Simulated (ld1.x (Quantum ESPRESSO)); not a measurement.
caesium (Cs): ultrasoft pseudisation with LDA (PZ), scalar-relativistic reference atom.

ld1.x (Quantum ESPRESSO) 7.5 was run on this input:

```
&input
   title='Cs', zed=55., rel=1, dft='PZ', iswitch=3,
   config='[Xe] 5d0 6s0.5 6p0',
   nld=3, rlderiv=5.05, eminld=-3.0, emaxld=5.0, deld=0.02
 /
 &inputp
   pseudotype=3, tm=.true., lloc=-2, rcloc=4.10,
   nlcc=.false.,
   file_pseudopw='Cs.UPF', file_wfcaegen='ae.wfc', file_wfcncgen='nc.wfc', file_beta='beta', file_chi='chi', file_wfcusgen='us.wfc'
 /
6
6S  1  0   0.50   0.00  3.10  3.95  0.0
6S  1  0   0.00   2.15  3.10  3.95  0.0
5P  2  1   6.00   0.00  2.80  3.15  0.0
6P  3  1   0.00   0.00  2.80  3.15  0.0
5D  3  2   0.00   0.00  3.90  4.65  0.0
5D  3  2   0.00   0.60  3.90  4.65  0.0
 &test
   configts(1)='5p6 5d0 6s0.5 6p0'
 /
```

Command:

```bash
ld1.x < Cs.in > Cs.out
```

The program printed (shortened: banner, matrices, multipoles, cross overlaps and the repeated all-electron block are left out):

```
[... start of the log left out ...]
       Zero norm: self consistency problem; state:  3 (l=  0, j=0.0)

     ------------------- End of pseudopotential generation -------------------

     Computing logarithmic derivative in   5.07302

       Warning: n=2, l=1 expected 0 nodes, found 1
       Setting wfc to zero for this iteration
       (This warning will only be printed once per wavefunction)

       Zero norm: self consistency problem; state:  3 (l=  0, j=0.0)
       Zero norm: self consistency problem; state:  3 (l=  0, j=0.0)
       Zero norm: self consistency problem; state:  3 (l=  0, j=0.0)
       Zero norm: self consistency problem; state:  3 (l=  0, j=0.0)
       Zero norm: self consistency problem; state:  3 (l=  0, j=0.0)
       Zero norm: self consistency problem; state:  3 (l=  0, j=0.0)
       Zero norm: self consistency problem; state:  3 (l=  0, j=0.0)
       Zero norm: self consistency problem; state:  3 (l=  0, j=0.0)
       Zero norm: self consistency problem; state:  3 (l=  0, j=0.0)
       Zero norm: self consistency problem; state:  3 (l=  0, j=0.0)
       Zero norm: self consistency problem; state:  3 (l=  0, j=0.0)
       Zero norm: self consistency problem; state:  3 (l=  0, j=0.0)
       Zero norm: self consistency problem; state:  3 (l=  0, j=0.0)
       Zero norm: self consistency problem; state:  3 (l=  0, j=0.0)
       Zero norm: self consistency problem; state:  3 (l=  0, j=0.0)
       Zero norm: self consistency problem; state:  3 (l=  0, j=0.0)
       Zero norm: self consistency problem; state:  3 (l=  0, j=0.0)
       Zero norm: self consistency problem; state:  3 (l=  0, j=0.0)
       Zero norm: self consistency problem; state:  3 (l=  0, j=0.0)

 %%%%%%%%%%%%%%%%%%%%%%%%%%%%%%%%%%%%%%%%%%%%%%%%%%%%%%%%%%%%%%%%%%%%%%%%%%%%%%
     Error in routine run_pseudo (1):
     Errors in PS-KS equation
 %%%%%%%%%%%%%%%%%%%%%%%%%%%%%%%%%%%%%%%%%%%%%%%%%%%%%%%%%%%%%%%%%%%%%%%%%%%%%%

     stopping ...
```

The run stopped because the pseudo-atom solver did not find the valence states with the expected number of nodes, which is the usual sign of a ghost state.

The run took about 0.55 s on one core of a shared server CPU.
